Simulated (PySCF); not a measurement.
**Two-dimensional NMR puzzle**

Compound of formula C6H5FO. Correlations simulated from computed shifts and couplings:

HSQC (one-bond C–H):
```
  δH     δC  $^{1}J$(C,H) (Hz)
7.27  126.8                169
7.27  138.1                169
7.22  127.7                169
6.98  130.8                172
```

COSY cross peaks (|J| ≥ 2 Hz):
```
  δH    δH  abs. J (Hz)  bonds
7.27  6.98          9.1      3
7.27  7.22          9.0      3
7.27  6.98          8.3      3
```

HMBC (two and three bonds, |J| ≥ 2.5 Hz):
```
  δH                      δC [abs. J in Hz]
7.27  165.5 [5.2], 159.9 [6.2], 138.1 [9.3]
7.27              159.9 [10.8], 126.8 [9.5]
7.22  165.5 [8.7], 159.9 [3.3], 130.8 [9.8]
6.98              165.5 [12.0], 127.7 [9.4]
```

Carbons without hydrogens: δ 165.5, 159.9.

Level of theory: geometry: PBE0-D3(BJ)/def2-SVP, spin–spin couplings from B3LYP/pcJ-1 (spin–dipole term only in couplings to heteroatoms), NMR shieldings at CAM-B3LYP/pcSseg-2/GIAO, in PySCF (relativity neglected, one conformer, no solvent).

Scale: $^{1}$H (σ = 31.34 ppm) and $^{13}$C (σ = 182.55 ppm) against TMS (reference shieldings calculated alike).

Exchangeable hydrogens are left out of these lists, and C,H couplings along chains are those of one rotamer, so weak HMBC peaks may be missing or extra.

Problem. Work out the connectivity.

Solution. 2-fluorophenol (C1(F)=CC=CC=C1O).

Atoms are numbered as in `[OH:1][c:2]1[cH:3][cH:4][cH:5][cH:6][c:7]1[F:8]`; H(Xn) means a hydrogen on atom n.

- δC 165.5 is C7, an aromatic carbon bearing fluorine.
- δC 159.9 is C2, an aromatic carbon bearing oxygen.
- δC 138.1 is C4, an aromatic CH (δH 7.27).
- δC 130.8 is C5, an aromatic CH (δH 6.98).
- δC 127.7 is C3, an aromatic CH (δH 7.22).
- δC 126.8 is C6, an aromatic CH (δH 7.27).
- HMBC from δH 7.27 reaches the proton-free carbons C7, C2.
- HMBC from δH 7.27 reaches the proton-free carbon C2.
- HMBC from δH 7.22 reaches the proton-free carbons C7, C2.
- HMBC from δH 6.98 reaches the proton-free carbon C7.
- COSY links 7.27–6.98, 7.27–7.22, 7.27–6.98.

The data come from this structure; uniqueness wasn't tested.

OH/NH shifts are gas-phase values; hydrogen bonding in solution moves them, usually downfield. Common functionals overestimate the size of one-bond C–F couplings by tens of Hz; these are unscaled. Unscaled 3J(H,H) at this level run about 10 % above measured values. Shifts are as computed, not scaled to solution data. Of 1211 compounds with measured shifts, 218 miss one by over three times the rms of a fit or turn the order of signals round; such compounds aren't used in these exercises.

Wall time of the runs with 13 atoms in the input: B3LYP/pcJ-1 indirect spin-spin coupling, 54 s; CAM-B3LYP/pcSseg-2 NMR shielding, 78 s. They ran on one thread (processor not recorded). Each time covers all that its run computed.
